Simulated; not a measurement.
Consider the formal exchange of groups at the Si–Se bond: `P[SiH2][SeH]` + `C=CCl` → `[SiH3]P` + `C=C(Cl)[SeH]`.

Isolated molecules relaxed with PBE0-D4/def2-TZVP; ΔE leaves out vibrations. CBS: MP2 limit from def2 TZ/QZ plus the TZ coupled-cluster correction, frozen cores. This one scheme is used for every species. Functionals use def2-TZVPP. For Se outer-core shells are correlated without core-valence functions, which leaves a few kJ/mol of doubt a bond. Scalar relativity is left out up to krypton. Each species was taken in one conformer, which may not be the lowest.

`P[SiH2][SeH]`:

Cartesian coordinates in Å:
```
P 1.447 -0.454 -1.223
Si 0.264 0.290 0.536
Se -1.958 -0.101 0.192
H 0.768 -1.701 -1.264
H 0.582 0.152 -2.173
H 0.523 1.744 0.697
H 0.738 -0.413 1.755
H -2.363 0.484 1.479
```

`C=CCl`:

```xyz
6

C    -0.066    0.227    0.699
C     0.009   -0.039   -0.591
Cl    0.471   -1.574   -1.218
H     0.162   -0.514    1.455
H    -0.364    1.217    1.022
H    -0.213    0.683   -1.366
```

`[SiH3]P`:

Cartesian coordinates in Å:
```
Si -0.702 -0.420 0.036
P 1.482 0.072 -0.234
H -0.812 -1.446 1.106
H -1.204 -0.997 -1.239
H -1.543 0.750 0.401
H 1.557 0.826 0.968
H 1.221 1.216 -1.037
```

`C=C(Cl)[SeH]`:

Z-matrix (Å, degrees):
```
C
C 1 1.325
H 1 1.082 2 120.3
H 1 1.083 2 121.1 3 179.8
Cl 2 1.725 1 121.3 3 177.4
Se 2 1.902 1 121.9 3 -7.0
H 6 1.469 2 94.7 1 143.1
```

```csv
level,ΔE (eV)
B2PLYP,1.10
HF/def2-QZVPP,1.23
```

**Question.** What does CCSD(T)/CBS give? (Estimate.)

**Answer.** The program gave: +1.14 eV. The listed levels differ from it by -0.04, 0.09 eV.

Largest T1 diagnostic among the species: 0.013.

From BLYP to BHLYP (50 % exact exchange), in def2-TZVPP and without D4, ΔE moves by +0.11 eV. Leaving LDA and LC-ωPBE aside and taking each functional with its dispersion term where it has one, the values, not all of them listed here, spread over 0.14 eV, from BLYP-D4 to r2SCAN0-D4. LDA lies −0.04 eV from PBE without D4. In def2-TZVPP, CCSD(T) changes the Hartree–Fock value by −0.15 eV (the triples alone add −0.03 eV) and MP2 changes it by −0.16 eV.

CCSD(T)/CBS has its own doubt, a few kJ/mol and more with outer-core shells, so smaller differences from it don't rank the levels.

Wall-clock times of runs on species here (6 to 8 atoms): BLYP-D4/def2-TZVPP single point (4 runs), 0.45 to 2.8 s each on 2 to 4 threads; r2SCAN0-D4/def2-TZVPP single point (4 runs), 0.95 to 7.5 s each on 2 to 4 threads; MP2/def2-QZVPP single point (2 runs), 23 to 31 s each on 2 threads; PBE0-D4/def2-TZVP vibrational analysis (4 runs), 15 s to 2.6 min each on 2 to 4 threads. They ran on Arm Neoverse V1 or Intel Xeon Platinum 8488C (where recorded). Some hosts were shared, so the times are rough. The program was a development build.
